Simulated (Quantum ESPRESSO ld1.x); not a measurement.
Species: Np2+. Configuration: [Xe] 4f14 5d10 5f5 6s1 6p6 6f1 (not the ground configuration). Method: Dirac Kohn-Sham, B86b exchange with PBE correlation, spin-unpolarised, spherical densities, point nucleus; open shells fill j = l - 1/2 first; computed with ld1.x of Quantum ESPRESSO 7.5.

X-ray form factor f0, the Fourier transform of the density (f0(0) = 91):

| sin(theta)/lambda (1/angstrom) | f0 (electrons) |
|---|---|
| 0.05 | 89.520 |
| 0.1 | 86.414 |
| 0.15 | 82.613 |
| 0.2 | 78.276 |
| 0.25 | 73.818 |
| 0.3 | 69.571 |
| 0.4 | 62.146 |
| 0.5 | 56.010 |
| 0.6 | 50.791 |
| 0.8 | 42.341 |
| 1 | 35.943 |
| 1.25 | 29.772 |
| 1.5 | 24.835 |
| 2 | 18.026 |

Timing: the run behind this took 0.85 s on one thread (processor not recorded).
